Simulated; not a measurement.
`CCB[SeH]` and `CC[BH][GeH3]` differ in one atom or group.

PBE0-D4/def2-TZVP geometries, multiplicity 1. Each molecule was computed in one conformer, which needn't be the lowest.

Scalar relativity is left out up to krypton. Spin–orbit coupling is left out; it splits and shifts lone-pair levels of the heavy atoms by tenths of an eV.

| property | `CCB[SeH]` |
| --- | --- |
| HOMO–LUMO gap (B3LYP/def2-TZVPP) / eV | 6.17 |
| HOMO–LUMO gap (ωB97M-V/def2-TZVPP) / eV | 10.66 |
| size of the dipole moment (ωB97M-V/def2-TZVPP) / D | 1.18 |
| HOMO energy (PBE/def2-TZVPP) / eV | -6.50 |
| HOMO energy (PBE0/def2-TZVPP) / eV | -7.57 |
| LUMO energy (ωB97M-V/def2-TZVPP) / eV | 0.94 |

(1) Give the same properties after the change, and the shifts. (Best estimate.)

Results:

(1) The calculation gave: 
```
                                          property  `CC[BH][GeH3]`  shift
             HOMO–LUMO gap (B3LYP/def2-TZVPP) / eV            5.61  -0.56
           HOMO–LUMO gap (ωB97M-V/def2-TZVPP) / eV           10.08  -0.58
size of the dipole moment (ωB97M-V/def2-TZVPP) / D            1.42   0.24
                 HOMO energy (PBE/def2-TZVPP) / eV           -6.61  -0.11
                HOMO energy (PBE0/def2-TZVPP) / eV           -7.78  -0.21
             LUMO energy (ωB97M-V/def2-TZVPP) / eV            0.15  -0.79
```

With PBE0 the HOMO falls by 0.21 eV and the LUMO falls by 0.80 eV, so the gap narrows by about 0.59 eV. PBE moves the HOMO by -0.11 eV and ωB97M-V by -0.21 eV. Dipoles are sizes alone; their direction can turn.

B3LYP here is the variant with VWN-RPA as its local correlation; programs differ in this.

Positive LUMOs are unbound, so they and the gaps depend on the basis.

Wall-clock times of runs on species here (11 to 13 atoms): PBE0-D4/def2-TZVPP single point (2 runs), 2.9 to 3.5 s each; wB97M-V/def2-TZVPP single point (2 runs), 11 to 14 s each; PBE0-D4/def2-TZVP relaxation (2 runs), 18 to 28 s each. They ran on 4 threads of Arm Neoverse V1. The hosts were shared with other jobs. The program was a development build.
